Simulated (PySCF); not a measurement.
# Worked example: entropy of an ideal gas

boric acid (BH3O3), SMILES OB(O)O.

Geometry: PBE-D3(BJ)/def2-SVP. The values are those of a single conformer, the planar Cs one with one O–H turned the opposite way to the other two. It is not the C3h ground state, whose symmetry number is 3.

PBE-D3(BJ)/def2-SVP in PySCF gives the harmonic wavenumbers 259, 434, 444, 449, 497, 646, 862, 909, 989, 1009, 1411, 1468, 3772, 3778, 3798 cm⁻¹ and the rotational temperatures 0.4798, 0.4631, 0.2356 K. The molar mass is 61.83 g/mol, the symmetry number 1, the spin multiplicity 1.

Question: Work out the entropy at 298.15 K and 1 atm in the rigid-rotor, harmonic-oscillator model.

Answer: 
Translation (Sackur–Tetrode at 1 atm): S = R[1.5 ln M + 2.5 ln T − 1.16487] = 160.2 J/(mol K).
Rotation: q = (√π/σ) T^1.5/√(θA θB θC) = 39900, S = R[ln q + 3/2] = 100.6 J/(mol K).
Vibration: with u = 1.4388 ν/T, each mode gives R[u/(e^u − 1) − ln(1 − e^−u)]:
```
ν (cm⁻¹)  modes     u  S (J/(mol K))
--------  -----  ----  -------------
259           1  1.25           6.98
434           1  2.09           3.54
444           1  2.14           3.41
449           1  2.17           3.34
497           1  2.40           2.79
646           1  3.12           1.58
862           1  4.16           0.68
909           1  4.39           0.56
989           1  4.77           0.41
1009          1  4.87           0.38
1411          1  6.81           0.07
1468          1  7.08           0.06
```
The stiffer modes add less than 0.005 each. Sum 23.8 J/(mol K).
Spin: R ln 1 = 0.0 J/(mol K).
Total 284.5 J/(mol K); the program's own thermochemistry gives 284.5. Translation makes up 56 % and vibration 8 %. Anharmonicity, hindered rotation and orbital degeneracy are left out.
